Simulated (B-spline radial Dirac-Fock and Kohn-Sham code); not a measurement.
**Binding energies of Cf⁶⁰⁺ at several levels of theory**

System: Cf⁶⁰⁺, configuration [Kr] 4d2.

The density-functional columns are spherical, spin-unpolarised Dirac-Kohn-Sham results without Breit or QED terms: −ε is minus the orbital energy of the initial state and ΔSCF the difference of two total energies. The reference in the last column comes from ΔSCF Dirac-Fock with Breit, self-energy and vacuum polarisation, finite nucleus, configuration average. All numbers are from a radial finite-basis atomic code, in eV; a selection of levels is shown. For the 1s level of heavy atoms much of the gap between ΔSCF and the reference is the Breit and QED part, -925.4 eV here; for other levels the error of the functional can be larger.

| level | LDA −ε | LDA ΔSCF | Dirac-Fock |
| --- | --- | --- | --- |
| K | 138516.2 | 139415.2 | 138486.0 |
| L1 | 29335.4 | 29541.7 | 29553.3 |
| L2 | 28516.7 | 28778.1 | 28648.6 |
| L3 | 23248.8 | 23452.1 | 23437.8 |
| M1 | 10016.2 | 10099.9 | 10162.3 |
| M2 | 9646.0 | 9735.5 | 9762.5 |
| M3 | 8373.9 | 8452.2 | 8490.5 |
| M4 | 7803.9 | 7894.7 | 7888.4 |
| M5 | 7552.5 | 7639.9 | 7640.9 |
| N1 | 4726.9 | 4770.4 | 4784.7 |
| N2 | 4560.1 | 4604.6 | 4593.8 |
| N3 | 4130.8 | 4171.1 | 4169.1 |
| N4,5 | 3828.0 | 3869.7 | 3863.5 |

Values without a named source are computed, but for edge energies of neutral atoms, which are taken from tables.
